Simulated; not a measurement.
Values are calculated unless marked as measured or tabulated.
Species: Ce V. Configuration: [Xe]. Level of theory: scalar-relativistic Kohn-Sham, r2SCAN, spin-polarised, spherical densities, finite nucleus; meta-GGA in the generalised Kohn-Sham scheme; Fermi nuclear charge, rms radius 4.8771 fm (a radial shooting solver on a logarithmic mesh with Libxc functionals).

Normalised radial functions P(r) = r R(r), r in bohr:

| r | 4d | 5s | 5p |
|---|---|---|---|
| 0.001142 | 0.0000 | 0.0401 | 0.0009 |
| 0.001717 | 0.0000 | 0.0560 | 0.0019 |
| 0.002603 | 0.0001 | 0.0770 | 0.0039 |
| 0.003946 | 0.0002 | 0.1028 | 0.0080 |
| 0.005981 | 0.0008 | 0.1302 | 0.0163 |
| 0.009067 | 0.0024 | 0.1514 | 0.0323 |
| 0.01363 | 0.0071 | 0.1502 | 0.0608 |
| 0.02067 | 0.0210 | 0.1024 | 0.1082 |
| 0.03133 | 0.0585 | -0.0124 | 0.1713 |
| 0.0475 | 0.1489 | -0.1696 | 0.2211 |
| 0.072 | 0.3287 | -0.2479 | 0.1841 |
| 0.1083 | 0.5803 | -0.0808 | -0.0091 |
| 0.1641 | 0.7329 | 0.2741 | -0.2760 |
| 0.2488 | 0.4124 | 0.2899 | -0.2497 |
| 0.3771 | -0.4870 | -0.2867 | 0.2325 |
| 0.5717 | -1.2486 | -0.4836 | 0.4716 |
| 0.8597 | -1.0852 | 0.3412 | -0.1532 |
| 1.303 | -0.4362 | 0.9872 | -0.8704 |
| 1.976 | -0.0752 | 0.6264 | -0.7348 |
| 2.995 | -0.0041 | 0.1328 | -0.2223 |
| 4.54 | 0.0000 | 0.0068 | -0.0195 |

4d: eigenvalue -156.08 eV, 1 radial node at r = 0.308 bohr, <r> = 0.737 bohr, 90 % of the charge inside 1.10 bohr. 5s: eigenvalue -79.882 eV, 4 radial nodes at r = 0.0302, 0.120, 0.315, 0.749 bohr, <r> = 1.47 bohr, 90 % of the charge inside 2.09 bohr. 5p: eigenvalue -60.616 eV, 3 radial nodes at r = 0.107, 0.317, 0.800 bohr, <r> = 1.64 bohr, 90 % of the charge inside 2.35 bohr.

The run behind this took 0.18 s of wall time on one thread (processor not recorded).
